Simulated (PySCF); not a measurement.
Shieldings and the share of exact exchange

Molecule: SMILES [SiH3][Se][SiH3], H6SeSi2.

Geometry:
```
atom   x (Å)   y (Å)   z (Å)
 Si1   1.671  -0.247  -0.104
 Se2  -0.167  -0.530  -1.433
 Si3  -1.674   0.221   0.111
  H4   2.849  -0.616  -0.939
  H5   1.784   1.173   0.346
  H6   1.602  -1.129   1.099
  H7  -1.633  -0.616   1.348
  H8  -3.013   0.116  -0.533
  H9  -1.391   1.640   0.482
```

GIAO shieldings (ppm, equivalent atoms averaged) in PySCF 2.14.0 with density-fitted response routines on the PBE0-D3(BJ)/def2-SVP geometry, basis pcSseg-2, gas phase, non-relativistic:

```tsv
functional	exact exchange (%)	σ(Si1/Si3)	σ(Se2)
BLYP	0	365.1	2290.3
BP86	0	376.8	2338.9
PBE	0	379.5	2349.4
B3LYP	20	378.4	2350.0
PBE0	25	395.4	2416.8
mPW1PW91	25	393.3	2408.4
HF	100	434.5	2529.4
```

Q: Fit each shielding as a line in the percentage of exact exchange.

A: σ(Si1/Si3) = 374.1 + 0.61 x (rms 5.8 ppm); σ(Se2) = 2333.6 + 2.05 x (rms 25.1 ppm). The functionals also differ in their semilocal parts, which the line can't hold; Hartree–Fock has no correlation at all.

Q: What does the line predict for BHandHLYP (50 %), and what does the run give?

A: σ(Si1/Si3): 404.6 predicted, 398.3 computed; σ(Se2): 2436.1 predicted, 2422.4 computed ppm.

Run times: 8 timed runs behind this (inputs of 9 atoms) took 13 to 28 s of wall time each (median 23 s), on one thread of Arm Neoverse V1 (where recorded). For example: HF/pcSseg-2 NMR shielding, 13 s; B3LYP/pcSseg-2 NMR shielding, 21 s; PBE/pcSseg-2 NMR shielding, 25 s; BHandHLYP/pcSseg-2 NMR shielding, 28 s. This isn't a like-for-like benchmark. Some hosts were shared with other jobs.
